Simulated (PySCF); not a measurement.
These 2 structures share the formula C4H10N2Si. Method used: PBE0-D3(BJ)/def2-SVP geometry optimisation, gas phase (PySCF). Energies are electronic, without zero-point or thermal terms, for one conformer each. No frequencies were run at this level. Point groups hold within 0.08 Å.

Question: Rank from lowest to highest electronic energy at this level (kcal/mol).
A. `[CH3:1][N:2]([SiH3:3])[CH2:4][CH2:5][C:6]#[N:7]` with C1–N2–C4–C5 80°, N2–C4–C5–C6 -69°
B. `[CH2:1]=[CH:2][N:3]1[CH2:4][CH2:5][NH:6][SiH2:7]1` with C1–C2–N3–C4 0°, C2–N3–C4–C5 169°, N3–C4–C5–N6 35°, C4–C5–N6–Si7 -31°, C5–N6–Si7–N3 16°

Answer: B (0.0), A (21.8).

As drawn, the lower has an N–H bond and a C=C bond outside aromatic rings, which the higher lacks; the higher has a C≡N group, which the lower lacks.

```csv
SMILES,E (Eh),E rel (kcal/mol),dipole (D),point group,"A, B, C (MHz)"
C=CN1CCN[SiH2]1,-556.74013,0.0,2.10,C1,"4171, 1706, 1260"
CN([SiH3])CCC#N,-556.70534,21.8,3.12,C1,"3910, 1212, 1085"
```

Q: How do the relative energies change in single points at PBE0/pcSseg-1 (no added dispersion term) on the same geometries?

A: 
```csv
SMILES,PBE0-D3(BJ)/def2-SVP (kcal/mol),PBE0/pcSseg-1 (kcal/mol),shift
C=CN1CCN[SiH2]1,0.0,0.0,0.0
CN([SiH3])CCC#N,21.8,19.2,-2.6
```

Each column counts from its own lowest isomer. The order is unchanged; the largest shift is 2.6 kcal/mol.

Wall times with 17 atoms in the input: PBE0/pcSseg-1 NMR shielding (2 runs), 19 to 26 s each; PBE0-D3(BJ)/def2-SVP geometry optimisation (2 runs), 52 to 89 s each. They ran on one thread of Arm Neoverse V2 (where recorded). The times give a sense of scale, and aren't a controlled comparison. Some hosts were shared, so the times are rough.
